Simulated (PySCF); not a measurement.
Orbital gap (eV) of eight silicon and germanium compounds: PBE beside B3LYP, computed with PySCF for isolated molecules in the bases named; differences from unrounded values. The eight are the first of their class met in an unordered collection, after screening for sound electronic states; none was chosen by its value. Each molecule has one DFT geometry for both levels.

```tsv
molecule	basis	B3LYP	PBE	difference
C3H6OSi, SMILES O=C1CC[SiH2]1	def2-TZVP	4.70	2.74	-1.95
CH8FNSi2, SMILES [SiH2](N)[SiH2]CF	def2-TZVP	6.24	(withheld)	(withheld)
C3H6OSi, SMILES C=CC(=O)[SiH3]	def2-TZVP	4.28	(withheld)	(withheld)
ClGeH5OSi, SMILES Cl[SiH2][O][GeH3]	def2-TZVP	7.88	6.01	-1.87
BrFGeH₂O₂, SMILES [OH][Ge]([OH])([F])[Br]	def2-TZVP	7.05	5.28	-1.77
1,3-disilinane (C4H12Si2), SMILES C1C[SiH2]C[SiH2]C1	def2-TZVP	8.08	6.45	-1.63
C₄H₁₂Si₂, SMILES CC[C@@H]1C[SiH2][SiH2]1	def2-TZVP	7.01	(withheld)	(withheld)
C2H5FN2Si, SMILES F[C@H]1N=C[Si@H]1N	def2-TZVP	5.48	3.44	-2.04
```

Q: Fill in the missing entries. (The exact figures need the calculation; the answer reports its results.)

A: 
- C₄H₁₂Si₂, SMILES CC[C@@H]1C[SiH2][SiH2]1, PBE: 5.51
- C₄H₁₂Si₂, SMILES CC[C@@H]1C[SiH2][SiH2]1, difference: -1.50
- CH8FNSi2, SMILES [SiH2](N)[SiH2]CF, PBE: 4.58
- CH8FNSi2, SMILES [SiH2](N)[SiH2]CF, difference: -1.66
- C3H6OSi, SMILES C=CC(=O)[SiH3], PBE: 2.27
- C3H6OSi, SMILES C=CC(=O)[SiH3], difference: -2.01

PBE lies below B3LYP in 8 and above it in 0 of the eight; the mean signed difference is -1.80 and the largest -2.04 eV.
